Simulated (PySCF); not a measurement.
**Finite-field polarisability of Ir²⁺ (iridium, charge +2)**

[Xe] 4f14 5d7, high-spin 4F determinant. All numbers are calculated (PySCF 2.14, a scalar-relativistic core potential, in aug-cc-pwCVDZ-PP with ECP60MDF). Frozen: 5s2 5p6. Energy changes in a uniform field (μhartree):

```tsv
axis	F (au)	HF	MP2	CCSD	CCSD(T)
x	0.0047	-102.141	-104.763	-105.699	-106.642
x	0.0094	-408.661	-419.166	-422.896	-426.665
y	0.0047	-102.141	-104.763	-105.699	-106.642
y	0.0094	-408.661	-419.166	-422.896	-426.665
z	0.0047	-102.146	-104.770	-105.708	-106.652
z	0.0094	-408.739	-419.266	-423.009	-426.784
```

Derive α along x at CCSD(T) from the two fields.

With ΔE = −αF²/2 − γF⁴/24, α = −(16 ΔE(F) − ΔE(2F))/(6F²) = 9.654 bohr³.

And the mean polarisability at each level?

HF 9.247, MP2 9.484, CCSD 9.569, CCSD(T) 9.655 bohr³.

Spin-orbit coupling, absent here, splits the open shell strongly.

A double-zeta set is small for polarisabilities.
